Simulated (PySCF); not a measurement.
Species: C8H10GeO.
Geometry (PBE0-D3(BJ)/def2-SVP, Å), atoms numbered from 1 in this order:
```xyz
20
C8H10GeO angstrom
C     -4.5596   -0.3147   -0.8255
C     -3.5302   -0.2196    0.0255
C     -2.1028   -0.1637   -0.3026
C     -1.6093   -0.2755   -1.6155
C     -0.2529   -0.2127   -1.8845
C      0.6758   -0.0352   -0.8458
O      1.9780    0.0157   -1.1807
Ge     3.3396    0.2729   -0.0307
C      0.2020    0.0745    0.4661
C     -1.1648    0.0091    0.7231
H     -5.5883   -0.3493   -0.4602
H     -4.4228   -0.3599   -1.9094
H     -3.7525   -0.1728    1.0982
H     -2.3046   -0.4190   -2.4457
H      0.1270   -0.3015   -2.9040
H      3.3579   -0.8806    0.9866
H      4.5599    0.2589   -0.9530
H      3.1463    1.6278    0.6713
H      0.8982    0.2107    1.2983
H     -1.5154    0.0971    1.7553
```

Computed, not measured: PBE0-D3(BJ)/def2-SVP geometry optimisation, gas phase in PySCF 2.14.0.

Masses are those of the commonest isotopes; rigid-rotor values at the optimised geometry. The values belong to one conformer with, in the numbering `[CH2:1]=[CH:2][c:3]1[cH:4][cH:5][c:6]([O:7][GeH3:8])[cH:9][cH:10]1`, C1–C2–C3–C4 -3°, C5–C6–O7–Ge8 179°.

Give the principal moments of inertia and the rotational constants in MHz.

Ia = 119.82, Ib = 1447.45, Ic = 1560.55 u·Å²; 505379 MHz·u·Å²/I gives A = 4218, B = 349.2, C = 323.8 MHz.

Classify the top.

A near-prolate asymmetric top: κ = (2 × 349.2 − 4218 − 323.8)/(4218 − 323.8) = -0.99.

Is it planar, by Δ = Ic − Ia − Ib?

Not planar: Δ = Ic − Ia − Ib = -6.72 u·Å². For a rigid frame Δ = −2 Σ m c², so Σ m c² = 3.36 u·Å² lies off the ab plane: 3.27 from hydrogen and 0.09 from heavier atoms. The atom farthest from that plane is 1.29 Å away.

Give the other two planar moments, Paa and Pbb, and the rms extents of the mass along the axes.

Paa = Σ m a² = (Ib + Ic − Ia)/2 = 1444.09 and Pbb = Σ m b² = (Ia + Ic − Ib)/2 = 116.46 u·Å². With the mass M = 195.99 u, the rms extents √(P/M) along a, b and c are 2.71, 0.77, 0.13 Å.

Where do the levels up to J = 2 lie, in MHz?

Above 0(0,0):
J = 1: 1(0,1) 673, 1(1,1) 4542, 1(1,0) 4567
J = 2: 2(0,2) 2019, 2(1,2) 5862, 2(1,1) 5938, 2(2,1) 17544, 2(2,0) 17544
The levels of one J sum to (2J + 1)J(J + 1)(A + B + C)/3.

Which lines would a microwave search look for?

The dipole components are |μa| = 1.77 D, |μb| = 1.01 D, |μc| = 0.03 D. The squared components, which scale the intensities, stand as 1.00 : 0.33 : 0.00 (a : b : c). Some lines, for components of 0.1 D or more:

```tsv
type	branch	J(Ka,Kc)	MHz	lower level (cm⁻¹)
a	R	2(1,2) ← 1(1,1)	1321	0.151
a	R	3(0,3) ← 2(0,2)	2019	0.067
a	R	4(0,4) ← 3(0,3)	2691	0.135
a	R	4(3,2) ← 3(3,1)	2692	1.300
a	R	4(3,1) ← 3(3,0)	2692	1.300
a	R	4(2,2) ← 3(2,1)	2693	0.653
a	R	4(1,3) ← 3(1,2)	2742	0.267
a	R	5(1,5) ← 4(1,4)	3301	0.350
a	R	5(4,1) ← 4(4,0)	3365	2.296
b	R	3(2,2) ← 2(1,1)	13625	0.198
b	R	3(2,1) ← 2(1,2)	13701	0.196
b	R	4(2,2) ← 3(1,3)	14414	0.262
b	Q	5(3,2) ← 5(2,3)	19403	0.855
b	R	4(3,2) ← 3(2,1)	22098	0.653
b	R	4(3,1) ← 3(2,2)	22099	0.653
b	R	5(3,2) ← 4(2,3)	22772	0.742
b	Q	5(4,2) ← 5(3,3)	27168	1.502
b	Q	4(4,0) ← 4(3,1)	27169	1.390
b	R	5(4,1) ← 4(3,2)	30534	1.390
b	R	5(5,1) ← 4(4,0)	38296	2.296
```

Whether it is a minimum is left open (no frequencies). Zero-point vibration and centrifugal distortion are left out. A rigid rotor knows nothing of internal rotation, which can split or shift real lines.

Cost: the PBE0-D3(BJ)/def2-SVP geometry optimisation behind this (20 atoms in its input) took 8.8 min on one thread (processor not recorded).
